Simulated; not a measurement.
**Nudged elastic band run: CH$_{8}$ClNSi$_{2}$**

The input (input.yaml):

```yaml
crystal:
  periodic: [false, false, false]
  atoms:
    - { symbol: Si, position_ang: [-1.95585, -0.801792, 0.617635] }
    - { symbol: C, position_ang: [-0.141298, -0.78586, 0.057918] }
    - { symbol: "N", position_ang: [0.454947, 0.53616, 0.246929] }
    - { symbol: Si, position_ang: [1.654752, 1.213655, -0.780033] }
    - { symbol: Cl, position_ang: [3.525765, 0.283258, -0.652308] }
    - { symbol: H, position_ang: [-2.764309, 0.117959, -0.235257] }
    - { symbol: H, position_ang: [-2.520927, -2.183814, 0.543278] }
    - { symbol: H, position_ang: [-2.022736, -0.325253, 2.034147] }
    - { symbol: H, position_ang: [-0.118837, -1.036495, -1.018225] }
    - { symbol: H, position_ang: [0.429576, -1.593973, 0.560509] }
    - { symbol: H, position_ang: [0.422139, 0.863996, 1.209883] }
    - { symbol: H, position_ang: [1.217674, 1.045483, -2.190247] }
    - { symbol: H, position_ang: [1.839304, 2.631876, -0.379528] }
basis:
  gaussian: { orbitals: def2-SVP }
hamiltonian:
  xc: r2scan
neb:
  order_check: false
  images: 5
  f_tol: 0.05
  max_iterations: 54
  final_atoms:
    - { symbol: Si, position_ang: [-1.68198381, -0.62532062, 0.00395867] }
    - { symbol: C, position_ang: [0.05433086, -0.94557948, 0.71072887] }
    - { symbol: "N", position_ang: [0.98932338, 0.17368253, 0.66943132] }
    - { symbol: Si, position_ang: [1.14648982, 1.34002924, -0.58275578] }
    - { symbol: Cl, position_ang: [1.76281981, 0.55272049, -2.4221699] }
    - { symbol: H, position_ang: [-1.62673921, -0.34675778, -1.46185741] }
    - { symbol: H, position_ang: [-2.46771622, -1.87462463, 0.23337322] }
    - { symbol: H, position_ang: [-2.34624443, 0.51752445, 0.69778009] }
    - { symbol: H, position_ang: [0.44528223, -1.847375, 0.19223778] }
    - { symbol: H, position_ang: [-0.11129431, -1.2526534, 1.7611043] }
    - { symbol: H, position_ang: [1.84126528, -0.00941265, 1.1965784] }
    - { symbol: H, position_ang: [-0.16935167, 1.97767492, -0.84450135] }
    - { symbol: H, position_ang: [2.18401828, 2.30529193, -0.13920721] }
  initial_path:
    images:
      - { positions_ang: [[-1.95585, -0.801792, 0.617635], [-0.141298, -0.78586, 0.057918], [0.454947, 0.53616, 0.246929], [1.654752, 1.213655, -0.780033], [3.525765, 0.283258, -0.652308], [-2.764309, 0.117959, -0.235257], [-2.520927, -2.183814, 0.543278], [-2.022736, -0.325253, 2.034147], [-0.118837, -1.036495, -1.018225], [0.429576, -1.593973, 0.560509], [0.422139, 0.863996, 1.209883], [1.217674, 1.045483, -2.190247], [1.839304, 2.631876, -0.379528]] }
      - { positions_ang: [[-1.85630597, -0.64958625, 0.52881927], [-0.12032237, -0.9374611, 0.10625599], [0.66216903, 0.22486033, 0.15924481], [1.51198012, 1.21275409, -0.73356409], [3.38651581, 0.77216843, -0.70867751], [-2.51110255, 0.20200605, -0.48508363], [-2.60907434, -1.8692741, 0.57877519], [-1.87346455, 0.03147231, 1.80967343], [-0.12385922, -1.34651802, -0.86310637], [0.30896431, -1.65249597, 0.76162133], [0.87337436, 0.40630126, 1.06156823], [0.98074825, 1.11925296, -2.09480603], [1.3905771, 2.45172002, -0.10601962]] }
      - { positions_ang: [[-1.75676193, -0.4973805, 0.44000354], [-0.09934674, -1.0890622, 0.15459398], [0.86939106, -0.08643934, 0.07156062], [1.36920824, 1.21185318, -0.68709518], [3.24726663, 1.26107887, -0.76504703], [-2.2578961, 0.28605311, -0.73491026], [-2.69722167, -1.5547342, 0.61427238], [-1.72419309, 0.38819762, 1.58519986], [-0.12888144, -1.65654105, -0.70798774], [0.18835262, -1.71101893, 0.96273365], [1.32460973, -0.05139349, 0.91325346], [0.7438225, 1.19302291, -1.99936505], [0.9418502, 2.27156404, 0.16748876]] }
      - { positions_ang: [[-1.6572179, -0.34517475, 0.35118782], [-0.07837111, -1.2406633, 0.20293197], [1.07661309, -0.39773902, -0.01612356], [1.22643636, 1.21095226, -0.64062628], [3.10801744, 1.7499893, -0.82141654], [-2.00468965, 0.37010016, -0.98473689], [-2.78536901, -1.24019431, 0.64976956], [-1.57492164, 0.74492293, 1.36072629], [-0.13390365, -1.96656407, -0.55286911], [0.06774094, -1.7695419, 1.16384598], [1.77584509, -0.50908823, 0.76493869], [0.50689675, 1.26679287, -1.90392408], [0.49312329, 2.09140806, 0.44099715]] }
      - { positions_ang: [[-1.66547321, -0.43855671, 0.23544477], [-0.03413712, -1.14230203, 0.37219761], [1.04751652, -0.20726517, 0.21239473], [1.19978751, 1.25397792, -0.62133611], [2.65961823, 1.3508997, -1.35500099], [-1.87870617, 0.13114751, -1.14377706], [-2.67948474, -1.45167108, 0.51097078], [-1.83202924, 0.66912344, 1.13974422], [0.05915831, -1.92683438, -0.30450015], [0.00806252, -1.59724573, 1.36293208], [1.79765182, -0.34252971, 0.90881859], [0.28148061, 1.50375355, -1.55078317], [1.05675496, 2.16270268, 0.24759569]] }
      - { positions_ang: [[-1.67372851, -0.53193866, 0.11970172], [0.01009687, -1.04394075, 0.54146324], [1.01841995, -0.01679132, 0.44091303], [1.17313867, 1.29700358, -0.60204595], [2.21121902, 0.95181009, -1.88858545], [-1.75272269, -0.10780513, -1.30281724], [-2.57360048, -1.66314785, 0.372172], [-2.08913684, 0.59332394, 0.91876216], [0.25222027, -1.88710469, -0.05613118], [-0.0516159, -1.42494956, 1.56201819], [1.81945855, -0.17597118, 1.0526985], [0.05606447, 1.74071424, -1.19764226], [1.62038662, 2.23399731, 0.05419424]] }
      - { positions_ang: [[-1.68198381, -0.62532062, 0.00395867], [0.05433086, -0.94557948, 0.71072887], [0.98932338, 0.17368253, 0.66943132], [1.14648982, 1.34002924, -0.58275578], [1.76281981, 0.55272049, -2.4221699], [-1.62673921, -0.34675778, -1.46185741], [-2.46771622, -1.87462463, 0.23337322], [-2.34624443, 0.51752445, 0.69778009], [0.44528223, -1.847375, 0.19223778], [-0.11129431, -1.2526534, 1.7611043], [1.84126528, -0.00941265, 1.1965784], [-0.16935167, 1.97767492, -0.84450135], [2.18401828, 2.30529193, -0.13920721]] }
```

Launched with:

```bash
$ dft run input.yaml --threads 2 --pin off --max-ram 3072MiB --backend cpu --events-out ev --progress --plain --runs-dir out
```

Output, in part (warnings, iteration lines, the closing report on the highest movable image, with atoms numbered from 0):

```
NEB end point (image 0): max|allowed force component| = 8.399e-3 eV/Å (the criterion of neb.relax_end_points is 1.000e-2)
NEB end point (image 6): max|allowed force component| = 5.737e-3 eV/Å (the criterion of neb.relax_end_points is 1.000e-2)
NEB iter   1: max|band force component| = 1.935e1 eV/Å  barrier→ = 5.3366 eV  barrier← = 5.2943 eV  Δτ_max = 0.1997 Å  (197 SCF iters)
NEB iter   2: max|band force component| = 4.362e0 eV/Å  barrier→ = 1.1026 eV  barrier← = 1.0603 eV  Δτ_max = 0.1974 Å  (157 SCF iters)
NEB iter   3: max|band force component| = 2.302e0 eV/Å  barrier→ = 0.4160 eV  barrier← = 0.3738 eV  Δτ_max = 0.1242 Å  (148 SCF iters)
NEB iter   4: max|band force component| = 7.163e-1 eV/Å  barrier→ = 0.2653 eV  barrier← = 0.2231 eV  Δτ_max = 0.1996 Å  (146 SCF iters)
NEB iter   5: max|band force component| = 4.359e-1 eV/Å  barrier→ = 0.2507 eV  barrier← = 0.2085 eV  CI = image 3  Δτ_max = 0.0751 Å  (152 SCF iters)
NEB iter   6: max|band force component| = 2.676e-1 eV/Å  barrier→ = 0.2340 eV  barrier← = 0.1917 eV  CI = image 3  Δτ_max = 0.1355 Å  (145 SCF iters)
NEB iter   7: max|band force component| = 1.943e-1 eV/Å  barrier→ = 0.2472 eV  barrier← = 0.2049 eV  CI = image 3  Δτ_max = 0.1321 Å  (147 SCF iters)
NEB iter   8: max|band force component| = 2.125e-1 eV/Å  barrier→ = 0.2622 eV  barrier← = 0.2199 eV  CI = image 3  Δτ_max = 0.1609 Å  (146 SCF iters)
NEB iter   9: max|band force component| = 2.493e-1 eV/Å  barrier→ = 0.2666 eV  barrier← = 0.2243 eV  CI = image 3  Δτ_max = 0.0701 Å  (142 SCF iters)
NEB iter  10: max|band force component| = 1.954e-1 eV/Å  barrier→ = 0.2515 eV  barrier← = 0.2092 eV  CI = image 3  Δτ_max = 0.0802 Å  (142 SCF iters)
NEB iter  11: max|band force component| = 1.842e-1 eV/Å  barrier→ = 0.2410 eV  barrier← = 0.1988 eV  CI = image 3  Δτ_max = 0.0797 Å  (137 SCF iters)
NEB iter  12: max|band force component| = 7.704e-2 eV/Å  barrier→ = 0.2432 eV  barrier← = 0.2010 eV  CI = image 3  Δτ_max = 0.0617 Å  (146 SCF iters)
NEB iter  13: max|band force component| = 8.412e-2 eV/Å  barrier→ = 0.2432 eV  barrier← = 0.2010 eV  CI = image 3  Δτ_max = 0.0309 Å  (141 SCF iters)
NEB iter  14: max|band force component| = 6.417e-2 eV/Å  barrier→ = 0.2424 eV  barrier← = 0.2002 eV  CI = image 3  Δτ_max = 0.0309 Å  (152 SCF iters)
NEB iter  15: max|band force component| = 5.371e-2 eV/Å  barrier→ = 0.2419 eV  barrier← = 0.1997 eV  CI = image 3  Δτ_max = 0.0309 Å  (148 SCF iters)
NEB iter  16: max|band force component| = 5.117e-2 eV/Å  barrier→ = 0.2411 eV  barrier← = 0.1988 eV  CI = image 3  Δτ_max = 0.0309 Å  (148 SCF iters)
NEB iter  17: max|band force component| = 4.741e-2 eV/Å  barrier→ = 0.2401 eV  barrier← = 0.1978 eV  CI = image 3  Δτ_max = 0.0309 Å  (149 SCF iters)
NEB iter  18: max|band force component| = 1.577e-1 eV/Å  barrier→ = 0.2390 eV  barrier← = 0.1968 eV  CI = image 3  Δτ_max = 0.0618 Å  (29 SCF iters)
NEB iter  19: max|band force component| = 4.399e-2 eV/Å  barrier→ = 0.2367 eV  barrier← = 0.1945 eV  CI = image 3  Δτ_max = 0.0701 Å  (145 SCF iters)
NEB iter  20: max|band force component| = 2.912e-1 eV/Å  barrier→ = 0.2335 eV  barrier← = 0.1912 eV  CI = image 3  Δτ_max = 0.0351 Å  (29 SCF iters)
NEB iter  21: max|band force component| = 2.538e-1 eV/Å  barrier→ = 0.2315 eV  barrier← = 0.1892 eV  CI = image 3  Δτ_max = 0.0702 Å  (147 SCF iters)
NEB iter  22: max|band force component| = 1.152e-1 eV/Å  barrier→ = 0.2260 eV  barrier← = 0.1837 eV  CI = image 3  Δτ_max = 0.1397 Å  (148 SCF iters)
NEB iter  23: max|band force component| = 1.026e-1 eV/Å  barrier→ = 0.2147 eV  barrier← = 0.1724 eV  CI = image 3  Δτ_max = 0.1403 Å  (145 SCF iters)
NEB iter  24: max|band force component| = 1.284e-1 eV/Å  barrier→ = 0.1974 eV  barrier← = 0.1551 eV  CI = image 3  Δτ_max = 0.1399 Å  (143 SCF iters)
NEB iter  25: max|band force component| = 1.537e-1 eV/Å  barrier→ = 0.1797 eV  barrier← = 0.1374 eV  CI = image 3  Δτ_max = 0.1404 Å  (145 SCF iters)
NEB iter  26: max|band force component| = 2.402e-1 eV/Å  barrier→ = 0.1552 eV  barrier← = 0.1129 eV  CI = image 3  Δτ_max = 0.0702 Å  (143 SCF iters)
NEB iter  27: max|band force component| = 1.343e-1 eV/Å  barrier→ = 0.1446 eV  barrier← = 0.1023 eV  CI = image 3  Δτ_max = 0.0701 Å  (150 SCF iters)
NEB iter  28: max|band force component| = 1.179e-1 eV/Å  barrier→ = 0.1325 eV  barrier← = 0.0903 eV  CI = image 3  Δτ_max = 0.1400 Å  (148 SCF iters)
NEB iter  29: max|band force component| = 8.692e-2 eV/Å  barrier→ = 0.1135 eV  barrier← = 0.0712 eV  CI = image 3  Δτ_max = 0.1993 Å  (143 SCF iters)
NEB iter  30: max|band force component| = 1.203e-1 eV/Å  barrier→ = 0.0889 eV  barrier← = 0.0466 eV  CI = image 3  Δτ_max = 0.1001 Å  (145 SCF iters)
NEB iter  31: max|band force component| = 1.058e-1 eV/Å  barrier→ = 0.0810 eV  barrier← = 0.0387 eV  CI = image 3  Δτ_max = 0.0999 Å  (146 SCF iters)
NEB iter  32: max|band force component| = 7.753e-2 eV/Å  barrier→ = 0.0714 eV  barrier← = 0.0292 eV  CI = image 3  Δτ_max = 0.0996 Å  (148 SCF iters)
NEB iter  33: max|band force component| = 3.861e-1 eV/Å  barrier→ = 0.0683 eV  barrier← = 0.0260 eV  CI = image 4  Δτ_max = 0.1002 Å  (148 SCF iters)
NEB iter  34: max|band force component| = 1.460e-1 eV/Å  barrier→ = 0.0661 eV  barrier← = 0.0239 eV  CI = image 4  Δτ_max = 0.0782 Å  (146 SCF iters)
NEB iter  35: max|band force component| = 5.478e-2 eV/Å  barrier→ = 0.0660 eV  barrier← = 0.0237 eV  CI = image 4  Δτ_max = 0.0283 Å  (149 SCF iters)
NEB iter  36: max|band force component| = 4.506e-2 eV/Å  barrier→ = 0.0660 eV  barrier← = 0.0237 eV  CI = image 4  Δτ_max = 0.0000 Å  (303 SCF iters)
Total energy: -30922.24683532 eV, -1136.3716113465 hartree
Atom 0 at    -1.830043    -0.613968     0.148375 Å, force    -0.000786    -0.000110    -0.000430 eV/Å
Atom 1 at     0.016561    -0.991791     0.409692 Å, force     0.008574     0.007974    -0.009134 eV/Å
Atom 2 at     0.824324     0.209415     0.655653 Å, force    -0.018119    -0.013568     0.013611 eV/Å
Atom 3 at     1.306912     1.339503    -0.548695 Å, force    -0.001879     0.003876    -0.011145 eV/Å
Atom 4 at     2.438872     0.464416    -2.078095 Å, force     0.006211    -0.001909     0.000605 eV/Å
Atom 5 at    -2.042618     0.242890    -1.055150 Å, force    -0.000526     0.000484     0.000660 eV/Å
Atom 6 at    -2.565162    -1.901673    -0.046099 Å, force     0.000338    -0.000880    -0.000557 eV/Å
Atom 7 at    -2.370823     0.093235     1.346736 Å, force     0.000322    -0.000078     0.000622 eV/Å
Atom 8 at     0.404766    -1.600085    -0.433071 Å, force    -0.000248    -0.003510    -0.000105 eV/Å
Atom 9 at     0.072099    -1.650243     1.293282 Å, force    -0.004259     0.002114     0.003260 eV/Å
Atom 10 at     1.487023     0.090540     1.417718 Å, force     0.012072     0.003944    -0.001723 eV/Å
Atom 11 at     0.126321     1.929262    -1.227581 Å, force    -0.001409     0.003093     0.005093 eV/Å
Atom 12 at     2.151967     2.353698     0.131934 Å, force    -0.000291    -0.001429    -0.000758 eV/Å
Dipole moment:    -0.029749    -0.122017     0.416667 e Å
```

It converged. The band force fell under the threshold earlier too, but the program's further tests of the path sent the band on. A vibrational analysis at the climbing image gives one clearly imaginary mode, 44i cm⁻¹: a first-order saddle point.

Final band (atoms are numbered from 1 in the order of the input):

```
image  path coordinate (Å)  energy (kcal/mol)  dihedral H10–C2–N3–H11 (°)
    0                 0.00                0.0                         -67
    1                 0.93                0.3                         -55
    2                 1.87                0.8                         -42
    3                 2.80                1.3                         -11
    4                 3.74                1.5                          18
    5                 4.60                1.3                          37
    6                 5.47                1.0                          51
```

Time of the run: 17 min on 2 threads of Arm Neoverse V1, on a shared host, peak memory 0.2 GiB.
